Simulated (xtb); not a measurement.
silylmethoxysilane (CH₈OSi₂), SMILES [SiH3]CO[SiH3]. All values are semi-empirical tight-binding results from xtb (GFN2-xTB unless named), good for trends rather than for accurate numbers. Coordinates come from a GFN2-xTB optimisation. Other conformers were not sampled.

Optimised geometry:

```xyz
12

Si     1.6115     0.9625    -0.5365
C      0.7582    -0.7369    -0.3509
O     -0.6439    -0.6277    -0.3730
Si    -1.6852    -0.3361     0.8248
H      3.0529     0.7081    -0.5759
H      1.1520     1.5912    -1.7726
H      1.2787     1.7991     0.6164
H      1.0330    -1.3931    -1.1837
H      1.0789    -1.2388     0.5685
H     -1.4967     0.9947     1.4141
H     -2.9272    -0.4678     0.0821
H     -1.5381    -1.3201     1.9040
```

Estimate the properties. (Estimate from the structure and the level; the computed values follow.)


```yaml
orbital_gap: 5.35 eV
dipole_moment: 1.21 D
zero_point_energy: 49.5 kcal/mol
G − E(el) at 298.15 K (modified RRHO): 29.7 kcal/mol
static polarisability (D4 model): 78.0 bohr³
solvation energy, GFN2-xTB/ALPB(water): 0.8 kcal/mol
solvation energy, GFN2-xTB/ALPB(chcl3): -2.9 kcal/mol
```

Computed atomic charges and the Wiberg bond orders between heavy atoms:
charges (e) Si1 0.44, C2 -0.02, O3 -0.39, Si4 0.50, H5 -0.09, H6 -0.07, H7 -0.08, H8 0.02, H9 0.00, H10 -0.11, H11 -0.10, H12 -0.11. Bond orders Si1–C2 0.87, C2–O3 0.99, O3–Si4 1.18.
